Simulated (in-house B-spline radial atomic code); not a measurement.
Orbital energies and mean radii along the 95-electron series, configuration 1s2 2s2 2p6 3s2 3p6 3d10 4s2 4p6 4d10 4f14 5s2 5p6 5d10 5f5/2(6) 5f7/2(3) 6s2 6p6. The effective charge is n√(-2ε), a non-relativistic measure. Computed with a radial B-spline atomic code at the basis-set limit: Dirac-Hartree-Fock, jj configuration that fills j = l - 1/2 first, finite nuclei.

For ions that NIST doesn't list, the configuration is carried over from the isoelectronic series.

```
  ion    Z  energy of 6s1/2 (Eh)  mean radius of 6s1/2 (bohr)  energy of 6p3/2 (Eh)  mean radius of 6p3/2 (bohr)  effective charge of 6s1/2
Rg16+  111               -16.099                       0.8888               -12.145                       1.0668                     34.046
Cn17+  112               -17.383                      0.86682               -13.169                       1.0403                     35.378
Fl19+  114                -20.09                      0.82568               -15.315                      0.99148                     38.033
Mc20+  115               -21.515                      0.80636               -16.436                      0.96897                     39.358
Lv21+  116               -22.986                      0.78782                -17.59                      0.94757                     40.682
Ts22+  117               -24.506                      0.76998               -18.775                       0.9272                     42.005
Og23+  118               -26.076                      0.75281               -19.992                      0.90777                     43.329
```

**Question.** How does the screening of 6s1/2 change?

**Answer.** Z less the effective charge goes from 76.95 at Z = 111 to 74.67 at Z = 118.

Timing: 7 timed runs behind this needed 1.2 to 1.6 s of wall time each (median 1.6 s), on one thread (processor not recorded).
